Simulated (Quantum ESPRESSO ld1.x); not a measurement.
Results of a calculation; reference values are marked as such.
Problem. The aim is the lutetium ion Lu2+ in [Xe] 4f14 6s1. This ld1.x (Quantum ESPRESSO 7.5) run was made with `OMP_NUM_THREADS=1 ld1.x < ld1.in > ld1.out`. Can the result be used? Name any fault.

```
 &input
    zed=71.0,
    iswitch=1,
    rel=2,
    dft='BLYP',
    config='[Xe] 4f14 6s1',
    lsmall=.true.,
    zval=1,
    prefix='ld1',
    max_out_wfc=37,
    file_charge='ld1.rho',
 /
```

Output (excerpt):

```
     Program LD1 v.7.5 starts

 %%%%%%%%%%%%%%%%%%%%%%%%%%%%%%%%%%%%%%%%%%%%%%%%%%%%%%%%%%%%%%%%%%%%%%%%%%%%%%
     Error in routine ld1_readin (5010):
     reading input namelist
 %%%%%%%%%%%%%%%%%%%%%%%%%%%%%%%%%%%%%%%%%%%%%%%%%%%%%%%%%%%%%%%%%%%%%%%%%%%%%%

     stopping ...
```

Solution. No (refused). The line at issue: zval=1. The program stops in ld1_readin with "reading input namelist": the namelist holds a keyword that &input does not know. The sound input gives -14581.29 hartree.
